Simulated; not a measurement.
mer-Pr(acnac)3 (C15H24N3O3Pr). The state is a triplet with charge 0. Geometry PBE-D4/def2-SVP; atoms count from 1.

```xyz
46

C     0.2795    2.9454    1.6172
C    -0.2896    4.3417    1.7448
C     1.4438    2.5937    2.3103
C     2.0603    1.3012    2.2983
C     3.2541    1.1276    3.2191
C    -0.6058    0.3472   -3.4632
C    -1.6927    0.4021   -4.5144
C     0.7419    0.3382   -3.8422
C     1.8551    0.2956   -2.9436
C     3.2290    0.3613   -3.5850
C    -0.9616   -3.1382    0.8474
C    -0.3670   -4.5283    0.7899
C    -2.2578   -2.9467    1.3361
C    -2.9260   -1.6852    1.4607
C    -4.3065   -1.7263    2.0888
N     1.6367    0.2898    1.5590
N     1.7374    0.2110   -1.6286
N    -2.4045   -0.5353    1.0690
O    -0.3815    2.1373    0.8561
O    -1.0110    0.3162   -2.2365
O    -0.1974   -2.1835    0.4240
Pr   -0.2424    0.0484   -0.0876
H    -1.3185    4.2842    2.1574
H     0.3208    5.0028    2.3877
H    -0.3812    4.7951    0.7363
H     1.9097    3.3618    2.9434
H     4.0067    1.9235    3.0449
H     3.7428    0.1433    3.0784
H     2.9392    1.2128    4.2800
H     2.2095   -0.5497    1.7321
H    -1.2958    0.4391   -5.5460
H    -2.3512   -0.4854   -4.4105
H    -2.3334    1.2910   -4.3381
H     0.9689    0.3857   -4.9165
H     3.3477    1.3030   -4.1597
H     3.3642   -0.4715   -4.3055
H     4.0378    0.3066   -2.8302
H     2.6647    0.2194   -1.1795
H     0.5720   -4.5542    1.3814
H    -1.0537   -5.3090    1.1666
H    -0.0857   -4.7664   -0.2571
H    -2.8063   -3.8354    1.6783
H    -4.2618   -2.1663    3.1063
H    -4.9857   -2.3696    1.4923
H    -4.7556   -0.7164    2.1614
H    -3.0491    0.2422    1.2767
```

In the def2 sets Pr takes a core potential; there is no spin–orbit coupling. Single mean-field runs in def2-TZVP are fitted with def2-universal-jkfit. With an open 4f shell the SCF may have ended on a state above the lowest.

Problem. Estimate the Mulliken populations of the heavy atoms from the PBE0/def2-TZVP orbitals of the program.

Solution. 
```json
{"atom": "C1", "charge (e)": "0.37", "spin (α − β)": "0.00", "d electrons": "–"}
{"atom": "C2", "charge (e)": "-0.38", "spin (α − β)": "0.00", "d electrons": "–"}
{"atom": "C3", "charge (e)": "-0.42", "spin (α − β)": "0.00", "d electrons": "–"}
{"atom": "C4", "charge (e)": "0.27", "spin (α − β)": "0.00", "d electrons": "–"}
{"atom": "C5", "charge (e)": "-0.38", "spin (α − β)": "0.00", "d electrons": "–"}
{"atom": "C6", "charge (e)": "0.36", "spin (α − β)": "0.00", "d electrons": "–"}
{"atom": "C7", "charge (e)": "-0.38", "spin (α − β)": "0.00", "d electrons": "–"}
{"atom": "C8", "charge (e)": "-0.42", "spin (α − β)": "0.00", "d electrons": "–"}
{"atom": "C9", "charge (e)": "0.28", "spin (α − β)": "0.00", "d electrons": "–"}
{"atom": "C10", "charge (e)": "-0.38", "spin (α − β)": "0.00", "d electrons": "–"}
{"atom": "C11", "charge (e)": "0.37", "spin (α − β)": "0.00", "d electrons": "–"}
{"atom": "C12", "charge (e)": "-0.38", "spin (α − β)": "0.00", "d electrons": "–"}
{"atom": "C13", "charge (e)": "-0.42", "spin (α − β)": "0.00", "d electrons": "–"}
{"atom": "C14", "charge (e)": "0.27", "spin (α − β)": "0.00", "d electrons": "–"}
{"atom": "C15", "charge (e)": "-0.38", "spin (α − β)": "0.00", "d electrons": "–"}
{"atom": "N16", "charge (e)": "-0.55", "spin (α − β)": "0.00", "d electrons": "–"}
{"atom": "N17", "charge (e)": "-0.53", "spin (α − β)": "-0.01", "d electrons": "–"}
{"atom": "N18", "charge (e)": "-0.54", "spin (α − β)": "-0.01", "d electrons": "–"}
{"atom": "O19", "charge (e)": "-0.55", "spin (α − β)": "0.00", "d electrons": "–"}
{"atom": "O20", "charge (e)": "-0.54", "spin (α − β)": "-0.01", "d electrons": "–"}
{"atom": "O21", "charge (e)": "-0.54", "spin (α − β)": "-0.01", "d electrons": "–"}
{"atom": "Pr22", "charge (e)": "1.54", "spin (α − β)": "2.03", "d electrons": "10.84"}
```
Mulliken values depend strongly on the basis.

Problem. Where does the spin sit?

Solution. Summed by element: C 0.01, N -0.02, O -0.02, Pr 2.03, H 0.00, of 2 unpaired in all. Largest on single atoms: Pr22 2.03, N17 -0.01, N18 -0.01.

Problem. And the Mayer bond orders between heavy atoms (over 0.3)?

Solution. N16–Pr22 0.33 (2.51 Å); N17–Pr22 0.34 (2.51 Å); N18–Pr22 0.33 (2.52 Å); O19–Pr22 0.45 (2.30 Å); O20–Pr22 0.46 (2.30 Å); O21–Pr22 0.46 (2.29 Å); C1–C2 0.98 (1.51 Å); C1–C3 1.47 (1.40 Å); C1–O19 1.35 (1.29 Å); C3–C4 1.27 (1.43 Å); C4–C5 0.97 (1.52 Å); C4–N16 1.57 (1.32 Å); C6–C7 0.97 (1.51 Å); C6–C8 1.47 (1.40 Å); C6–O20 1.34 (1.29 Å); C8–C9 1.28 (1.43 Å); C9–C10 0.97 (1.52 Å); C9–N17 1.59 (1.32 Å); C11–C12 0.98 (1.51 Å); C11–C13 1.48 (1.40 Å); C11–O21 1.34 (1.29 Å); C13–C14 1.27 (1.43 Å); C14–C15 0.97 (1.52 Å); C14–N18 1.59 (1.32 Å).
